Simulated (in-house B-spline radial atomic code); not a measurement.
How numerical settings move a run on neutral copernicium, [Rn] 5f14 6d10 7s2. Computed with an all-electron radial atomic-structure program (B-spline basis): Dirac-Kohn-Sham BLYP, spherical fractional occupations, Fermi nucleus of rms radius 6.07159 fm.

Command:
```bash
python run_scf.py task.json out
```
Settings of the sound reference run:
```
Z                112
electrons        112
configuration    [Rn] 5f14 6d10 7s2
hamiltonian      dirac
method           b88,lyp
spin_polarised   False
nucleus          fermi
rms_radius       6.071586
mass_number      285
atomic_mass      285.1772
speed_of_light   137.036
knot_spacing     0.22
spline_order     8
gauss_points     12
box_radius       50
max_iterations   70
damping          0.5
damped_steps     3
diis_vectors     10
tolerance        1e-08
start            Thomas-Fermi
```

Time taken, with all properties: 2 s on 1 thread of Arm Neoverse V2, with other jobs on the host.

It converges in 11 iterations to -47357.792016 hartree, with 6d5/2 at -6.83614 eV. The other runs change the listed settings, some to values that make no sense; their results aren't properties of the atom or ion. Radii are in bohr (the nuclear one in fm), a minus after a letter asks for a j subshell, and «unchanged» means within 1e-8 hartree. The run stops when the residual is below 10 × tolerance × max(1, Z/10), or a noise floor if that is larger, and the energy moves by less than 1e-8 × √|E| hartree; so very loose and very tight tolerances often act alike.

| changed settings | outcome |
| --- | --- |
| knot_spacing = 0.1, spline_order = 3, gauss_points = 8, first_knot = 8.93e-05, max_iterations = 75 | converged in 10 iterations, energy -2.66e-01 hartree from the reference, 6d5/2 level -1.1e-03 eV |
| first_knot = 0.00268 | converged in 11 iterations, energy +1.64e+01 hartree from the reference, 6d5/2 level -6.6e-03 eV |
| electrons = 115, configuration = [Rn] 5f14 6d10 7s2 8s3, max_iterations = 60 | stopped with error: shell 8s holds at most 2 electrons |
| knot_spacing = 0.55 | converged in 11 iterations, energy +1.52e+01 hartree from the reference, 6d5/2 level -4.4e-01 eV |
| box_radius = 5, max_iterations = 60, damping = 0 | converged in 11 iterations, energy +7.67e-02 hartree from the reference, 6d5/2 level +1.5e+00 eV (the program warns: 6d5/2 reaches the box edge; 6p3/2 reaches the box edge) |
| knot_spacing = 0.4 | converged in 11 iterations, energy +1.04e-01 hartree from the reference, 6d5/2 level -3.1e-03 eV |
| knot_spacing = 0.3 | converged in 11 iterations, energy +6.94e-04 hartree from the reference, 6d5/2 level -3.9e-05 eV |
| first_knot = 0.00893 | converged in 11 iterations, energy +1.18e+02 hartree from the reference, 6d5/2 level -4.8e-02 eV |
| knot_spacing = 0.75 | converged in 10 iterations, energy +3.44e+02 hartree from the reference, 6d5/2 level -7.5e+00 eV |
| damped_steps = 1 | converged in 10 iterations, energy unchanged, 6d5/2 level -1.1e-05 eV |
| first_knot = 0.000893 | converged in 11 iterations, energy -1.75e+01 hartree from the reference, 6d5/2 level +7.1e-03 eV |
| first_knot = 0.0268 | converged in 11 iterations, energy +9.63e+02 hartree from the reference, 6d5/2 level -3.8e-01 eV |
| knot_spacing = 0.15 | converged in 11 iterations, energy -1.48e-05 hartree from the reference, 6d5/2 level -2.1e-06 eV |
| electrons = 113, configuration = [Rn] 5f14 6d10 7s3, max_iterations = 60 | stopped with error: shell 7s holds at most 2 electrons |
| damped_steps = 8 | converged in 13 iterations, energy unchanged, 6d5/2 level -5.3e-05 eV |
| first_knot = 8.93e-07 | converged in 10 iterations, energy +1.43e-05 hartree from the reference, 6d5/2 level -2.2e-04 eV |
| knot_spacing = 2 | converged in 9 iterations, energy +1.28e+04 hartree from the reference, 6d5/2 level -4.0e+01 eV (the program warns: 6d5/2 reaches the box edge; 2s1/2 reaches the box edge) |
| gauss_points = 4, max_iterations = 2 | not converged after 2 iterations, last residual 4.7e-01, last energy +3.53e+00 hartree from the reference |

(1) What happens with first_knot = 8.93e-05?

(2) What happens with first_knot = 8.93e-06?

(3) What happens with knot_spacing = 0.1?

(4) What happens with damped_steps = 30?

Answers

(1) Converged in 11 iterations, energy -2.44e-04 hartree from the reference.

(2) Converged in 11 iterations, energy +2.45e-06 hartree from the reference, 6d5/2 level -1.2e-06 eV.

(3) Converged in 10 iterations, energy -1.28e-05 hartree from the reference, 6d5/2 level -2.2e-04 eV.

(4) Converged in 18 iterations, energy unchanged, 6d5/2 level -1.8e-05 eV.
